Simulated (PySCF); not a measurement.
Match the calculated data to a structure.

All candidates are C5H12Si.

- Rotational structure: rotational constants A, B, C: 5.297, 1.346, 1.257 GHz [PBE0-D3(BJ)/def2-SVP]
- UV, first state: lowest singlet excitation: 6.34 eV (196 nm, f = 0.077) [TDDFT wB97X-D/def2-SVPD]
- Triplet: lowest triplet excitation (Tamm–Dancoff): 4.11 eV [TDA wB97X-D/def2-SVPD]
- UV, strongest line: among the 10 lowest singlet transitions: S2 at 6.50 eV (191 nm, f = 0.391) [TDDFT wB97X-D/def2-SVPD]
- 13C NMR: chemical shifts (computed TMS as zero) by class: 138.4 (1 C), 128.3 (1 C), 29.1 (1 C), 17.9 (1 C), 11.6 (1 C) ppm [GIAO PBE0/pcSseg-1]
- Polarisability: 92.1 au [wB97X-D/def2-SVPD]
- XPS: Si2p3/2 106.4, C1s 289.8, C1s 290.0, C1s 290.2, C1s 290.5, C1s 290.6, Si1s 1846.1 eV [ΔSCF SCAN, pcX-2 on the ionised atom, pcseg-1 elsewhere, spin-free X2C, 2p3/2 from a spin–orbit splitting computed afterwards within the 2p shell]

Electronic properties: PySCF, gas phase, density fitting. Levels stand in brackets. Geometry: PBE0-D3(BJ)/def2-SVP, one conformer, isolated molecule. NMR classes are plain means over equivalent atoms (diastereotopic ones count apart unless rotation or inversion swaps them), as if these changed places fast.

Question: Which candidate is it?
A. `C=C[Si](C)(C)C`
B. `[SiH3]CC1CCC1`
C. `C[SiH2]C1CCC1`
D. `CC(C)=CC[SiH3]`

Answer: D. It is `CC(C)=CC[SiH3]`. Numbering: `[CH3:1][C:2]([CH3:3])=[CH:4][CH2:5][SiH3:6]`. Its formula, C5H12Si, gives 1 degree of unsaturation: 0 rings and 1 π bond in the structure found. 5 carbons fall into 5 classes; from least to most shielded: fully substituted alkene carbon [C2] (138.4 ppm), alkene CH carbon [C4] (128.3 ppm), allylic carbon [C1] (29.1 ppm), allylic carbon [C3] (17.9 ppm), sp3 carbon bound to silicon [C5] (11.6 ppm). The core levels belong to: Si2p3/2 106.4 eV, SiH3 silicon [Si6]; C1s 289.8 eV, alkene CH carbon [C4]; C1s 290.0 eV, fully substituted alkene carbon [C2]; C1s 290.2 eV, sp3 carbon bound to silicon [C5]; C1s 290.5 eV, allylic carbon [C1]; C1s 290.6 eV, allylic carbon [C3]; Si1s 1846.1 eV, SiH3 silicon [Si6]. The optimised geometry has point group C1 and is an asymmetric top.

The others, at the same levels:
- `C=C[Si](C)(C)C` fails: its computed core binding energies are Si2p3/2 105.8, C1s 289.7, C1s 289.8 (×3), C1s 290.1, Si1s 1845.6 eV, rotational constant A is 3.086 GHz (against 5.297 GHz) and smallest rotational constant is 1.923 GHz (against 1.257 GHz).
- `C[SiH2]C1CCC1` fails: its computed lowest singlet excitation is 7.85 eV (158 nm, f = 0.003) (against 6.34 eV), lowest triplet excitation (Tamm–Dancoff) is 7.66 eV (against 4.11 eV) and strongest line among the 10 lowest singlet transitions is S8 at 8.75 eV (142 nm, f = 0.092) (against S2 at 6.50 eV).
- `[SiH3]CC1CCC1` fails: it has 4 carbon classes against 5; its computed 13C shifts are 35.4 (1 C), 33.2 (2 C), 19.5 (1 C), 17.6 (1 C) ppm and rotational constant A is 7.232 GHz (against 5.297 GHz).

Each candidate is one conformer, not necessarily the lowest. The conformers computed, where there is a choice (atom-mapped SMILES and torsion angles):
- `[CH3:1][C:2]([CH3:3])=[CH:4][CH2:5][SiH3:6]`: C2–C4–C5–Si6 -95°
- `[CH3:1][SiH2:2][CH:3]1[CH2:4][CH2:5][CH2:6]1`: C1–Si2–C3–C4 168°
- `[SiH3:1][CH2:2][CH:3]1[CH2:4][CH2:5][CH2:6]1`: Si1–C2–C3–C4 -173°

Run times: 9 timed runs behind this (inputs of 18 atoms) needed 20 s to 6.2 min of wall time each (median 78 s), on one thread of Intel Xeon at 2.5 GHz (where recorded). Of these: PBE0/pcSseg-1 NMR shielding (2 runs), 20 to 22 s each; PBE0-D3(BJ)/def2-SVP geometry optimisation (3 runs), 42 s to 6.2 min each; TDDFT wB97X-D/def2-SVPD (2 runs), 75 s to 3.2 min each. This isn't a like-for-like benchmark. Some hosts were shared, so the times are rough.
